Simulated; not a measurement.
The numbers below are computed, except where a source is named.
Neutral rutherfordium, 104 electrons, occupied as [Rn] 5f14 6d2 7s2 (the NIST ground configuration). Code: a radial shooting solver on a logarithmic mesh with Libxc functionals. Model: Dirac Kohn-Sham, PBE, spin-unpolarised, spherical densities, finite nucleus; open shells fill j = l - 1/2 first; Fermi nuclear charge, rms radius 5.95 fm (estimated from 0.836 A^(1/3) + 0.57 fm).

Normalised radial functions P(r) = r R(r) (large component), r in bohr:

```
   r/bohr * 6s1/2 (the largest magnitude, 1.06, reaches the edge; | marks zero)
 0.002817                             |   *
 0.003879                             |   *
 0.005342                             |   *
 0.007298                             |  *
  0.01005                             |*
  0.01384                            *|
  0.01906                         *   |
  0.02625                       *     |
  0.03614                        *    |
  0.04978                            *|
  0.06855                             |     *
   0.0944                             |       *
     0.13                             |*
    0.179                   *         |
   0.2465                     *       |
   0.3395                             |        *
   0.4676                             |              *
   0.6439                         *   |
   0.8867   *                         |
    1.211  *                          |
    1.668              *              |
    2.297                         *   |
    3.164                            *|
    4.357                             *
        6                             *
    8.263                             *
    11.38                             *
```

6s1/2: eigenvalue -75.954 eV, 5 radial nodes at r = 0.0121, 0.0516, 0.134, 0.291, 0.615 bohr, <r> = 1.15 bohr, 90 % of the charge inside 1.63 bohr.

Cost: the run behind this needed 0.21 s of wall time on one thread (processor not recorded).
